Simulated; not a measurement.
H₄Si₂ (SMILES [SiH][SiH3]), singlet, at a GFN2-xTB geometry; MP2/def2-SV(P).

This input is right and runs as meant.

The program was given this input:
Input:
```yaml
crystal:
  periodic: [false, false, false]
  atoms:
    - {symbol: Si, position_ang: [-0.28890628, 0.94648061, 0.77145085]}
    - {symbol: H, position_ang: [0.38260808, 2.12232723, 0.12965429]}
    - {symbol: Si, position_ang: [0.20732861, -0.80767768, -0.59742707]}
    - {symbol: H, position_ang: [0.99631510, -0.86130348, -1.84096251]}
    - {symbol: H, position_ang: [-1.09168725, -1.38838644, -0.98924045]}
    - {symbol: H, position_ang: [0.85485143, -1.81587820, 0.26421584]}
basis:
  gaussian:
    orbitals: def2-SV_P_.json
magnetization: {spin_polarized: false}
correlation: {method: mp2}
```
The basis file holds def2-SV(P) in the JSON format of the Basis Set Exchange.

It converges to -580.06690 Eh.

Edit:
```diff
 correlation: {method: mp2}
+total_charge: 0.5
```

Problem. What does the program do after this edit?

Solution. The charge isn't a whole number. The program stops before any SCF cycle: `Error: invalid value for 'total_charge': a molecule in open space takes a whole number`.

Edit:
```diff
 magnetization: {spin_polarized: false}
-correlation: {method: mp2}
+correlation: {method: mp2, frozen_orbitals: {"Si": 0}}
```

Problem. What does the program do after this edit?

Solution. frozen_orbitals names only one element. The program stops before any SCF cycle: `Error: "frozen_orbitals" has no count for H`.

Edit:
```diff
-    - {symbol: H, position_ang: [0.99631510, -0.86130348, -1.84096251]}
+    - {symbol: H, position_ang: [0.44402456, -0.82376542, -0.97048770]}
```

Problem. What does the program do after this edit?

Solution. Two atoms were placed far too close. The run ends without an error, but with the wrong result: -577.11617 Eh against -580.06690 Eh for the correct input (2.95 Eh).

Edit:
```diff
   atoms:
-    - {symbol: Si, position_ang: [-0.28890628, 0.94648061, 0.77145085]}
+    - {symbol: Si, position: [-0.28890628, 0.94648061, 0.77145085]}
```

Problem. Predict the outcome of the edited job.

Solution. position was typed without its unit. The program stops before any SCF cycle: `Error: invalid value for 'crystal.atoms': an atom of a molecule in open space has symbol and position_ang alone`.
